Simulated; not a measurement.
Reactions of `CB(C)C=S`.

Program: an electronic-structure code. Geometries: PBE0-D4/def2-TZVP. ΔE: electronic, gas phase. CCSD(T)/CBS is the MP2 limit (def2-TZVPP, def2-QZVPP) plus CCSD(T) − MP2 in def2-TZVPP, frozen cores. This one scheme is used for every species, atoms too. DFT in def2-TZVPP. No spin–orbit coupling; open shells (•) take unrestricted orbitals. Spin–orbit coupling would lower the free atoms: a little for B, C, S. Elements past krypton have def2 core potentials. Bonds to In are less sure, by a few kJ/mol each and by 10 to 20 or more in all where they break to atoms, as the def2 sets lack core-valence functions. One conformer a species, not always the lowest.

```csv
reaction,PBE-D4 (kJ/mol),CCSD(T)/CBS(def2) (kJ/mol)
`CB(C)C=S` + `C[SiH](N)O` → `CO[SiH](C)N` + `CBC=S`,98,108
`CB(C)C=S` + silanol → `CB(C)O[SiH3]` + `C=S`,-103,-116
`CB(C)C=S` + `NB(O)Cl` → `NB(Cl)OC=S` + `CBC`,53,64
`CB(C)C=S` + `O=CO` → `CB(C)OC=O` + `C=S`,-69,-87
`CB(C)C=S` → B• + 3 C• + 7 H• + S•,4773,4647
`CB(C)C=S` + `C[N](C)[In]([OH])[O][SiH3]` → `C[O][In]([O][SiH3])[N](C)C` + `CBC=S`,104,114
```

Largest T1 diagnostic: 0.019, for `CBC=S`.

Wall-clock times of runs on species here: CCSD(T)/def2-QZVPP single point (2 runs), 19 s to 8 min each. They ran on 2 threads of AMD EPYC or Arm Neoverse V1. Shared hosts; development build.
